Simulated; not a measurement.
Mg II, configuration [Ne] 3d1 (not the ground configuration). Calculated with a radial shooting solver on a logarithmic mesh with Libxc functionals: scalar-relativistic Kohn-Sham, LDA (Slater exchange, Perdew-Wang correlation), spin-polarised, spherical densities, point nucleus; open shells are filled with parallel spins first.

Unscreened Slater integrals over Kohn-Sham orbitals (cm^-1). They are taken over the spin-up orbitals.

\begin{tabular}{lr}
integral & value \\ \hline
F0(3d,3d) & 39890 \\
F2(3d,3d) & 20588 \\
F4(3d,3d) & 13334 \\
F0(3d,2p) & 52409 \\
F2(3d,2p) & 3309.6 \\
G1(3d,2p) & 1048.1 \\
G3(3d,2p) & 578.53 \\
F0(3d,2s) & 52421 \\
G2(3d,2s) & 643.73 \\
F0(3d,1s) & 52482 \\
G2(3d,1s) & 1.6851 \\
F0(2p,2p) & 296460 \\
F2(2p,2p) & 133830 \\
F0(2p,2s) & 289440 \\
G1(2p,2s) & 173550 \\
F0(2p,1s) & 424350 \\
G1(2p,1s) & 52945 \\
F0(2s,2s) & 285670 \\
F0(2s,1s) & 406070 \\
G0(2s,1s) & 31140 \\
F0(1s,1s) & 1576200 \\
\end{tabular}

Derived for the open shells (J is the average intra-shell exchange parameter used in DFT+U). 3d: Racah B = F2/49 - 5 F4/441 = 269.0 cm^-1, C = 35 F4/441 = 1058 cm^-1, C/B = 3.93, F4/F2 = 0.648, J = (F2 + F4)/14 = 2423 cm^-1.

Time and hardware: the run behind this took 0.08 s on one thread (processor not recorded).
